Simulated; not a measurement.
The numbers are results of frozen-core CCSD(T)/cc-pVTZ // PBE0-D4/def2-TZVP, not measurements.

Input:
```yaml
crystal:
  periodic: [false, false, false]
  atoms:
    - { symbol: C, position_ang: [-0.300197, 1.322372, -0.053798] }
    - { symbol: Si, position_ang: [-1.138615, -0.236378, -0.070003] }
    - { symbol: C, position_ang: [0.281556, -1.28826, 0.025865] }
    - { symbol: Si, position_ang: [1.119828, 0.270514, 0.043668] }
    - { symbol: H, position_ang: [-0.534349, 2.370305, -0.084286] }
    - { symbol: H, position_ang: [-2.590061, -0.561951, -0.138535] }
    - { symbol: H, position_ang: [0.515059, -2.336338, 0.056624] }
    - { symbol: H, position_ang: [2.571096, 0.596146, 0.115842] }
basis:
  gaussian: { orbitals: cc-pVTZ }
correlation:
  method: ccsd_t
```

Output:

```
WARN dft: RAYON_NUM_THREADS=2 ignored (pool sized by the plan → 2); use --threads N
Functional definition: HF
1060 factors; integrals over basis functions are off by at most 1.4e-3 eV
mean field evaluation 1: about -17841.3389 eV, gradient 4.2e1 eV
mean field evaluation 2: about -17841.6662 eV, gradient 4.2e1 eV
mean field evaluation 4: about -17846.3669 eV, gradient 3.4e0 eV
mean field evaluation 8: about -17846.4347 eV, gradient 1.5e-1 eV
mean field evaluation 16: about -17844.7462 eV, gradient 2.2e1 eV
mean field evaluation 32: about -17840.8523 eV, gradient 5.6e-2 eV
mean field -17846.43482608 eV, -655.8443831106 hartree, gradient 2.6e-6 eV, S^2 0.000000; 0 other end points of the search recorded, 0 dependent functions left out
12 core orbitals not correlated
reference -17846.43482608 eV, -655.8443831106 hartree; 10, 10 occupied and 162, 162 virtual orbitals, 1060 factors
second order -14.90419724 eV of doubles, -0.00000000 eV of singles
cycle   1  -15.19463151 eV  change   -2.9e-1 eV  update   1.0e-1
cycle   2  -15.63318991 eV  change   -4.4e-1 eV  update   3.1e-2
cycle   3  -15.73324912 eV  change   -1.0e-1 eV  update   1.7e-2
cycle   4  -15.72207582 eV  change    1.1e-2 eV  update   4.6e-3
cycle   5  -15.72254863 eV  change   -4.7e-4 eV  update   2.1e-3
cycle   6  -15.72249185 eV  change    5.7e-5 eV  update   5.2e-4
cycle   7  -15.72234941 eV  change    1.4e-4 eV  update   1.6e-4
cycle   8  -15.72240855 eV  change   -5.9e-5 eV  update   5.3e-5
cycle   9  -15.72241013 eV  change   -1.6e-6 eV  update   1.5e-5
perturbative correction -0.85627423 eV, -0.0314674975 hartree
Total energy: -17863.01351044 eV, -656.4536385234 hartree
```

Cost: around 50 core-seconds (rough).
